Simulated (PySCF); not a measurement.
Choosing a molecule for a target property.

Each SMILES stands for a single optimised conformer of the isolated species, non-relativistic unless stated; the electronic structure was computed with PySCF and density fitting.

Dipoles, sizes and rotational constants follow the conformer. The torsions of the flexible species, by atom-mapped SMILES:
- `[CH2:1]=[CH:2]/[CH:3]=[C:4](/[CH3:5])[O:6][SiH3:7]`: C1–C2–C3–C4 180°, C3–C4–O6–Si7 180°
- `[CH3:1][NH:2][C@@H:3]1[CH2:4][CH2:5][SiH2:6]1`: C1–N2–C3–C4 -177°
- `[CH2:1]=[CH:2][CH2:3][P:4]([CH3:5])[CH:6]=[CH2:7]`: C1–C2–C3–P4 113°, C2–C3–P4–C5 -173°, C3–P4–C6–C7 -133°
- `[CH3:1][CH:2]([CH3:3])[S@@:4](=[O:5])[CH2:6][F:7]`: C1–C2–S4–O5 -35°, C2–S4–C6–F7 59°
- `[CH2:1]=[CH:2][CH+:3][CH2:4][F:5]`: C1–C2–C3–C4 180°, C2–C3–C4–F5 0°
- `[CH3:1]/[CH:2]=[CH:3]/[SiH2:4][NH:5][CH3:6]`: C2–C3–Si4–N5 -18°, C3–Si4–N5–C6 177°
- `[NH2:1][SiH2:2][CH:3]1[CH2:4][CH2:5][CH2:6]1`: N1–Si2–C3–C4 -62°, H–N1–Si2–C3 -43°, H–N1–Si2–C3 179°
- `[CH2:1]=[CH:2]/[CH:3]=[CH:4]\[SiH2:5][O:6][CH3:7]`: C1–C2–C3–C4 -178°, C3–C4–Si5–O6 39°, C4–Si5–O6–C7 53°
- `[CH2:1]=[CH:2][P:3]1[CH2:4][CH:5]([CH3:6])[CH2:7]1`: C1–C2–P3–C4 142°

The conformers of `C[C@@H]1CCN[SiH2]1` aren't listed.

**Question.** Wanted: HOMO–LUMO gap above 9.9 eV (wB97X-D/def2-SVPD) and dipole moment below 1.5 D (wB97X-D/def2-SVPD), at GFN2-xTB geometries. Which candidate meets both?
A. `CC(C)[S@@](=O)CF`
B. `[SiH2]1CC[C@H]1NC`
C. `C=CCP(C)C=C`
D. `C=C/C=C(/C)O[SiH3]`

**Answer.** B. Computed values:
```
           species  HOMO–LUMO gap  dipole moment
C=C/C=C(/C)O[SiH3]        9.03 eV         1.87 D
       C=CCP(C)C=C        9.70 eV         1.21 D
 [SiH2]1CC[C@H]1NC       10.01 eV         0.96 D
  CC(C)[S@@](=O)CF       10.49 eV         2.34 D
```

**Question.** Wanted: lowest triplet excitation (Tamm–Dancoff) above 5.6 eV (TDA wB97X-D/def2-SVPD) and HOMO energy below -8.5 eV (wB97X-D/def2-SVPD), at GFN2-xTB geometries. Which candidate meets both?
A. `C=C[CH+]CF`
B. `C=CCP(C)C=C`
C. `[C@H]1(CC[SiH2]1)NC`
D. `C[C@H]1[SiH2]NCC1`
E. `C/C=C/[SiH2]NC`
F. `N[SiH2]C1CCC1`
G. `C=C/C=C(/C)O[SiH3]`

**Answer.** F. Computed values:
| species | lowest triplet excitation (Tamm–Dancoff) | HOMO energy |
| --- | --- | --- |
| C=C[CH+]CF | 2.67 eV | -16.70 eV |
| C=C/C=C(/C)O[SiH3] | 3.17 eV | -7.71 eV |
| C=CCP(C)C=C | 4.16 eV | -8.22 eV |
| C/C=C/[SiH2]NC | 4.39 eV | -8.52 eV |
| [C@H]1(CC[SiH2]1)NC | 5.51 eV | -8.07 eV |
| C[C@H]1[SiH2]NCC1 | 5.78 eV | -8.41 eV |
| N[SiH2]C1CCC1 | 6.31 eV | -9.20 eV |

**Question.** Wanted: static isotropic polarisability above 97 au (wB97X-D/def2-SVPD) and smallest rotational constant below 1.5 GHz (GFN2-xTB), at GFN2-xTB geometries. Which candidate meets both?
A. `CC(C)[S@@](=O)CF`
B. `FC[CH+]C=C`
C. `C(/[SiH2]OC)=C/C=C`
D. `C=C/C=C(/C)O[SiH3]`
E. `CN[C@@H]1CC[SiH2]1`

**Answer.** D. Computed values:
```
           species  static isotropic polarisability  smallest rotational constant
        FC[CH+]C=C                          50.5 au                     2.381 GHz
  CC(C)[S@@](=O)CF                          75.0 au                     1.406 GHz
CN[C@@H]1CC[SiH2]1                          81.6 au                     1.668 GHz
C(/[SiH2]OC)=C/C=C                          95.0 au                     1.084 GHz
C=C/C=C(/C)O[SiH3]                          99.1 au                     0.900 GHz
```

**Question.** Wanted: lowest singlet excitation between 5.5 eV and 6 eV (TDDFT wB97X-D/def2-SVPD) and electronic spatial extent ⟨r²⟩ about the centre of nuclear charge above 1100 bohr² (wB97X-D/def2-SVPD), at GFN2-xTB geometries. Which candidate meets both?
A. `C=C[CH+]CF`
B. `C=CP1CC(C)C1`
C. `CN[C@@H]1CC[SiH2]1`
D. `N[SiH2]C1CCC1`
E. `C=CCP(C)C=C`
F. `C/C(=C/C=C)O[SiH3]`

**Answer.** E. Computed values:
```csv
species,lowest singlet excitation,electronic spatial extent ⟨r²⟩ about the centre of nuclear charge
C=C[CH+]CF,4.95 eV,480 bohr²
C=CP1CC(C)C1,5.25 eV,1091 bohr²
C/C(=C/C=C)O[SiH3],5.45 eV,1297 bohr²
C=CCP(C)C=C,5.62 eV,1115 bohr²
CN[C@@H]1CC[SiH2]1,5.77 eV,810 bohr²
N[SiH2]C1CCC1,6.57 eV,845 bohr²
```

Timing: 10 timed runs behind this (TDDFT wB97X-D/def2-SVPD; inputs of 11 to 18 atoms) took 14 s to 1.7 min of wall time each (median 44 s), on one thread of various AMD EPYC and Arm Neoverse processors (where recorded). Some hosts were shared, so the times are rough.
